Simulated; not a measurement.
Values are calculated unless marked as measured or tabulated.
P IV, configuration [Ne] 3s2. Level of theory: Dirac Kohn-Sham, LDA (Slater exchange, Perdew-Wang correlation), spin-unpolarised, spherical densities, finite nucleus; Fermi nuclear charge, rms radius 3.1889 fm (a radial shooting solver on a logarithmic mesh with Libxc functionals).

Normalised radial functions P(r) = r R(r) (large component), r in bohr:

| r | 1s1/2 | 2p3/2 | 3s1/2 |
|---|---|---|---|
| 0.007604 | 0.7727 | 0.0059 | 0.0736 |
| 0.01081 | 1.0450 | 0.0116 | 0.0994 |
| 0.01537 | 1.3851 | 0.0227 | 0.1312 |
| 0.02186 | 1.7841 | 0.0437 | 0.1678 |
| 0.03108 | 2.2070 | 0.0826 | 0.2042 |
| 0.0442 | 2.5787 | 0.1518 | 0.2302 |
| 0.06284 | 2.7804 | 0.2687 | 0.2277 |
| 0.08936 | 2.6780 | 0.4519 | 0.1723 |
| 0.1271 | 2.2023 | 0.7090 | 0.0428 |
| 0.1807 | 1.4520 | 1.0135 | -0.1551 |
| 0.2569 | 0.7033 | 1.2813 | -0.3577 |
| 0.3653 | 0.2216 | 1.3809 | -0.4355 |
| 0.5194 | 0.0384 | 1.2138 | -0.2571 |
| 0.7385 | 0.0029 | 0.8214 | 0.1811 |
| 1.05 | 0.0001 | 0.3938 | 0.6645 |
| 1.493 | 0.0000 | 0.1185 | 0.8635 |
| 2.14 | 0.0000 | 0.0177 | 0.6327 |
| 3.043 | 0.0000 | 0.0011 | 0.2529 |
| 4.327 | 0.0000 | 0.0000 | 0.0465 |

1s1/2: eigenvalue -2115.8 eV, 0 radial nodes, <r> = 0.104 bohr, 90 % of the charge inside 0.186 bohr. 2p3/2: eigenvalue -162.74 eV, 0 radial nodes, <r> = 0.484 bohr, 90 % of the charge inside 0.810 bohr. 3s1/2: eigenvalue -45.741 eV, 2 radial nodes at r = 0.138, 0.650 bohr, <r> = 1.67 bohr, 90 % of the charge inside 2.47 bohr.

Cost: the run behind this took 0.06 s (wall time) on one thread (processor not recorded).
